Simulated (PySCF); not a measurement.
## A computed series [M(CN)3]+

Computed with PySCF 2.14.0, PBE0, def2-SVP on the ligands, density fitting, scalar-relativistic core potentials, no spin-orbit coupling, vacuum. Each member is relaxed from one template within its symmetry. Distances are means of the shortest metal–ligand contacts, charges and spins Mulliken's; removal energies are rigid, with the ligand's formal charge and no counterpoise, so too large; for an anion taken off a cation in vacuum most of it is the attraction of opposite charges, and multiply charged cations can part far more cheaply with an electron moved from ligand to metal. lcecp potentials hold a fixed number of 4f electrons in the core, out of states, spins and gaps.

```
metal      basis on the metal  point group  M–CN (Å)  charge on M (e)  removal of one CN (eV)  strongest infrared band, degenerate modes summed (cm⁻¹)  unstable modes (below −25 cm⁻¹)
   Ce  lcecp-2-SVP with ECP46          C3v     2.267             1.90                   14.34                                                     2254                                0
   Nd  lcecp-2-SVP with ECP48          C3v     2.238             1.72                   14.55                                                     2253                                0
   Tb  lcecp-2-SVP with ECP53          C3v     2.171             1.64                   14.98                                                     2255                                0
   Dy  lcecp-2-SVP with ECP54          C3v     2.160             1.52                   15.05                                                     2257                                0
   Hf     def2-SVP with ECP60          C3v     2.115             1.66                   15.48                                                     2263                                0
   Pb     def2-SVP with ECP60          D3h     2.108             1.19                   16.14                                                     2327                                0
```

**Question.** What does the calculation give for Pr, lcecp-2-SVP with ECP47?

**Answer.** point group: C3v, M–CN (Å): 2.254, charge on M (e): 1.70, removal of one CN (eV): 14.45, strongest infrared band, degenerate modes summed (cm⁻¹): 2252, unstable modes (below −25 cm⁻¹): 0.
```xyz
7

Pr    0.0000    0.0000    0.8034
C     2.0835    0.0000   -0.0556
N     3.1596   -0.0001   -0.5163
C    -1.0417    1.8044   -0.0556
N    -1.5797    2.7363   -0.5163
C    -1.0418   -1.8044   -0.0556
N    -1.5798   -2.7363   -0.5163
```

From Ce to Dy the M–CN distance shrinks by 0.11 Å, the lanthanide contraction, and the energy to remove one CN rises by 0.71 eV.

Moved off a saddle point of the template and relaxed again: Ce, Pr, Nd, Tb, Dy, Hf. One start shape was tried for each, so a minimum needn't be the lowest isomer. Oxidation states forced by the potential, rare, strongly oxidising or of another configuration in reality: [Pr(CN)3]+, [Nd(CN)3]+, [Tb(CN)3]+, [Dy(CN)3]+.

Time and hardware: 28 timed runs behind this (inputs of 7 atoms) took 0.6 s to 2.2 min of wall time each (median 26 s), on 2 threads of various AMD EPYC and Arm Neoverse processors. The hosts were shared, so the times are rough.
